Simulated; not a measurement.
Someone proposes this structure and relaxes it. ZrOF2, start shape: pyramidal, angles summing to 284°.

```xyz
4

Zr     0.0319     0.0000     0.8994
O      1.8659     0.0000    -0.2466
F     -0.9489     1.6988    -0.3264
F     -0.9489    -1.6988    -0.3264
```
Charge 0, spin multiplicity 1.

**Question.** What does the optimisation end at, by PBE-D3(BJ)/def2-TZVP with def2 ECPs, restricted as run?

**Answer.** After 8 energy evaluations the energy has fallen by 109.7 kcal/mol and the intended bonds are there, in a shape that is pyramidal, angles summing to 338°. The end point (Cs): minimum.

Final geometry:
Bonds (Å): Zr1–O2 1.757, Zr1–F3 1.945, Zr1–F4 1.945; angles (°): O2–Zr1–F3 110.3, O2–Zr1–F4 110.3, F3–Zr1–F4 117.9.

Bonds are judged by distance (1.2 times the sum of covalent radii, 1.32 for bridging hydrogen, 1.5 where pieces are held stiffly; atoms across a flat four-ring of two O, N, S or halogen bridges, and doubly bridged s-block atoms, are not joined).
